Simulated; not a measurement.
Abstraction of H: C2HF3Si + C2H6GaO → Si(CC)F3 + C2H7GaO

Species: C2HF3Si `C#C[Si](F)(F)F`, singlet; C2H6GaO `C[O][Ga][CH3]`, doublet; Si(CC)F3, doublet; C2H7GaO `C[O][GaH][CH3]`, singlet. A radical takes H: the energy is the difference in strength between the C–H bond broken and the Ga–H bond made.

Shapes, held fixed at every level: PBE0-D4/def2-TZVP. Flexible molecules stand in one conformer, not always the lowest. Programs: an electronic-structure code. The zero-point and thermal change to 298 K, harmonic and unscaled (PBE0-D4/def2-TZVP), is -9.7 kJ/mol.

```
                level           kind  ΔH(298 K) (kJ/mol) core time (sum over the molecules)
          HF/def2-SVP   Hartree–Fock              +166.9                                  –
        HF/def2-TZVPP   Hartree–Fock              +172.5                                  –
     SPW92/def2-TZVPP            LDA              +249.7                               28 s
    PBE-D4/def2-TZVPP            GGA              +238.1                               47 s
 r2SCAN-D4/def2-TZVPP       meta-GGA              +221.8                               88 s
r2SCAN0-D4/def2-TZVPP  global hybrid              +218.7                               98 s
    B2PLYP/def2-TZVPP  double hybrid              +235.9                               96 s
```

B2PLYP/def2-TZVPP gives ΔH(298 K) = +235.9 kJ/mol; the levels span +166.9 to +249.7. The median of the levels is +221.8. No measured value is set beside it here. Spin contamination: Si(CC)F3 (⟨S²⟩ up to 1.18). Open shells run unrestricted. Relativity is left out for Ga. Outer-core shells of Ga are correlated, in sets that cover them unevenly. Core time is wall time times threads, on shared x86 and Arm servers, and rough.

Run times: 32 timed runs behind this (inputs of 6 to 11 atoms) took 1.1 s to 17 min of wall time each (median 6.3 s), on 4 threads of Arm Neoverse V1 (where recorded). Of these: PBE-D4/def2-TZVPP single point (4 runs), 1.8 to 3.9 s each; r2SCAN-D4/def2-TZVPP single point (4 runs), 3.6 to 7.5 s each; r2SCAN0-D4/def2-TZVPP single point (4 runs), 4.1 to 8.5 s each; PBE0-D4/def2-TZVP vibrational analysis (4 runs), 86 s to 2.4 min each. Each time covers all that its run computed. Some hosts were shared with other jobs. The program was a development build.
